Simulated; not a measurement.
Starting geometry of a relaxation: NbF5 (intended: SMILES [F][Nb]([F])([F])([F])[F]), bond Nb1-F6 stretched by 1.4 A.

```xyz
6

Nb    -0.1204    -0.1992     0.0010
F      1.3627    -1.1031    -0.5339
F     -0.4689     0.0116     1.7719
F     -1.2598     0.4907    -1.2359
F     -1.0496    -1.7228     0.0040
F      1.5360     2.5228    -0.0070
```
Charge 0, spin multiplicity 1.

Calculation: PBE0/def2-TZVP with def2 ECPs, restricted.

After 9 energy evaluations the energy has fallen by 106.0 kcal/mol and the intended bonds are there. Against the start: Newly counted as bonds: Nb1–F6 (3.19 → 1.86 Å). The end point (D3h): minimum.

Final geometry:
Bond lengths (Å): Nb1–F2 1.831, Nb1–F3 1.831, Nb1–F4 1.831, Nb1–F5 1.864, Nb1–F6 1.864; angles (°): F2–Nb1–F3 120.0, F2–Nb1–F4 120.0, F2–Nb1–F5 90.0, F2–Nb1–F6 90.0, F3–Nb1–F4 120.0, F3–Nb1–F5 90.0, F3–Nb1–F6 90.0, F4–Nb1–F5 90.0, F4–Nb1–F6 90.0, F5–Nb1–F6 180.0.

Bonds are judged by distance (1.2 times the sum of covalent radii, 1.32 for bridging hydrogen, 1.5 where pieces are held stiffly; atoms across a flat four-ring of two O, N, S or halogen bridges, and doubly bridged s-block atoms, are not joined).
